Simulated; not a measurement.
**Redistribution: CHBr2Cl + CH2FI → CHBrClF + CH2BrI**

Species: CHBr2Cl (chlorodibromomethane) `ClC(Br)Br`, singlet; CH2FI (fluoroiodomethane) `FCI`, singlet; CHBrClF (bromochlorofluoromethane) `FC(Cl)Br`, singlet; CH2BrI (bromoiodomethane) `BrCI`, singlet. The partners trade Br for F; both sit on C, so the bond types are kept.

Shapes, held fixed at every level: PBE0-D4/def2-TZVP. Programs: an electronic-structure code. The zero-point and thermal change to 298 K, harmonic and unscaled (PBE0-D4/def2-TZVP), is -0.3 kJ/mol.

```csv
level,kind,ΔH(298 K) (kJ/mol),less CCSD(T)/def2-TZVPP,core time (sum over the molecules)
SPW92/def2-TZVPP,LDA,-24.1,-0.1,8.2 s
BHLYP-D4/def2-TZVPP,global hybrid,-24.1,-0.1,23 s
r2SCAN0-D4/def2-TZVPP,global hybrid,-25.9,-1.9,36 s
wB97M-V/def2-TZVPP,range-separated hybrid,-24.9,-0.9,72 s
CCSD/def2-SVP,coupled cluster or CI,-27.6,-3.6,–
CCSD/def2-TZVPP,coupled cluster or CI,-24.7,-0.7,–
CCSD(T)/def2-TZVPP,coupled cluster or CI,-24.0,0.0,4 min
```

The highest level, CCSD(T)/def2-TZVPP, gives ΔH(298 K) = -24.0 kJ/mol; the levels span -27.6 to -24.0. The column of differences is taken from that level and isn't an error. No measured value is set beside it here. For atoms past krypton def2 sets carry core potentials with scalar relativity. Relativity is left out for Br. Outer-core shells of Br, I are correlated in most correlated rows, in sets that cover them unevenly. Core time is wall time times threads, on shared x86 and Arm servers, and rough.

Time and hardware: 28 timed runs behind this (inputs of 5 atoms) took 0.4 to 66 s of wall time each (median 3.1 s), on 2 to 4 threads of Arm Neoverse V1 (where recorded). Among them: CCSD(T)/def2-SVP single point (4 runs), 0.75 to 3.2 s each; PBE0-D4/def2-TZVP vibrational analysis (4 runs), 12 to 66 s each. Each time covers all that its run computed. Some hosts were shared, so the times are rough. The program was a development build.
